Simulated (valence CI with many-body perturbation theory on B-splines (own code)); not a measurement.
Values are calculated unless marked as measured or tabulated.
**Sensitivity of CI+MBPT for Mc¹⁰⁹⁺**

Level of theory: relativistic CI+MBPT: four valence electrons over a frozen Dirac-Fock core [He], radial functions for each j: 6 s, 6 p, 5 d, 3 f, 1 g, with the one-electron correlation potential Σ1, the two-electron term Σ2, the three-electron term Σ3, Breit, model QED; selected CI, second order for the rest, scaled by the run's own slope (own B-spline code, finite nucleus).

The last digits are not significant, and no measured levels were compared; by estimate large intervals hold to a few tenths of a per cent, small ones and those within an open d or f shell to about a per cent. The start configuration was taken from a lighter ion of the sequence.

The reference run has the lowest level (2s^2 2p1/2^2) J=0 and an ionisation energy of 56737.2 eV. Its largest variational space holds 7290 state functions.

Levels are named by their leading jj configuration (3d3/2^4 stands for four electrons in 3d with j = 3/2), which in mixed levels can hold well under half, so a name can repeat and another be missing. Letters in brackets count levels of one name in rising energy.

Changed runs:
A. scale of Σ1 1 → 0; scale of Σ2 1 → 0; three-electron term on → off
B. three-electron term on → off
C. correlating orbitals by l 3 3 3 2 1 → 2 2 5 3 2; scale of Σ2 1 → 1.2
D. cutoff of virtual states (hartree) 26450 → 709.39 (bad on purpose)

Excitation energies of the reference run in Ry, and shifts in cm⁻¹:

| Level | Reference | A | B | C | D |
| --- | --- | --- | --- | --- | --- |
| (2s^2 2p1/2 2p3/2) J=1 | 961.1 | -8273 | +3401 | +654 | -39394 |
| (2s^2 2p1/2 2p3/2) J=2 | 961.6 | -8265 | +3686 | +766 | -40723 |
| (2s 2p1/2^2 2p3/2) J=2 | 998.4 | +9694 | +4380 | -1398 | -28937 |
| (2s 2p1/2^2 2p3/2) J=1 | 1011.3 | +12960 | +5876 | -2031 | -27373 |
| (2s^2 2p3/2^2) J=2 | 1934.2 | -15749 | +5733 | +499 | -68691 |
| (2s^2 2p3/2^2) J=0 | 1943.5 | -15742 | +6152 | +256 | -65922 |
| (2s 2p1/2 2p3/2^2) J=2 [a] | 1959.1 | -3259 | +5662 | -404 | -60855 |
| (2s 2p1/2 2p3/2^2) J=3 | 1961.4 | -2097 | +6030 | -476 | -64536 |
| (2s 2p1/2 2p3/2^2) J=0 | 1974.2 | -2825 | +6362 | -952 | -56103 |
| (2s 2p1/2 2p3/2^2) J=2 [b] | 1976.5 | +737 | +7166 | -1129 | -61125 |
| (2s 2p1/2 2p3/2^2) J=1 [a] | 1976.9 | +707 | +6960 | -1278 | -60947 |
| (2s 2p1/2 2p3/2^2) J=1 [b] | 1977.0 | +75 | +6834 | -1305 | -60455 |
| Ionisation energy (eV) | 56737.2 | -1.2 | +0.7 | +0.12 | -7.8 |

Run times: 5 timed runs behind this took 3.6 to 6.1 s of wall time each (median 4 s), on one thread of Intel Xeon 6975P-C (Granite Rapids). The hosts were shared with other jobs, which can slow a run.
